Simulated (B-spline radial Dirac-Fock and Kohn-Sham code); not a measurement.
Scattering functions of Th²⁴⁺

System: thorium as Th²⁴⁺, [Kr] 4d10 4f14 5s2 5p4.

Level of theory: configuration-average Dirac-Fock orbitals; an atomic code on a B-spline grid. f₀ is the Fourier transform of the spherical electron density, S the Waller-Hartree incoherent function, and s = sin θ/λ. The electron scattering factor follows from the Mott-Bethe formula f_e = 0.023934 Å⁻¹·(Z − f₀)/s².

```csv
s (Å⁻¹),f₀,S,f_e (Å)
0,66.000,0.000,–
0.05,65.845,0.136,231.254
0.07,65.696,0.266,118.712
0.09,65.499,0.437,72.396
0.11,65.255,0.648,48.947
0.14,64.801,1.035,30.771
0.17,64.247,1.500,21.328
0.22,63.115,2.425,13.295
0.28,61.449,3.732,8.716
0.35,59.157,5.436,6.026
0.44,55.808,7.765,4.227
0.55,51.387,10.636,3.055
0.7,45.317,14.388,2.183
0.88,38.643,18.502,1.587
1.11,31.589,23.092,1.135
1.39,25.144,27.861,0.803
1.76,19.481,33.286,0.545
2.21,15.589,38.990,0.365
2.79,12.769,44.829,0.237
3.52,9.970,49.775,0.155
4.43,7.207,53.730,0.101
5.59,5.346,57.080,0.065
7.05,4.322,59.791,0.041
```

f₀ starts at the number of electrons, 66, and has fallen to half at s ≈ 1.06 Å⁻¹. The sum of ⟨r²⟩ over the electrons is 8.453 bohr². For an ion f_e diverges as s goes to zero, because of the net charge.

Values without a named source are computed, but for edge energies of neutral atoms, which are taken from tables.
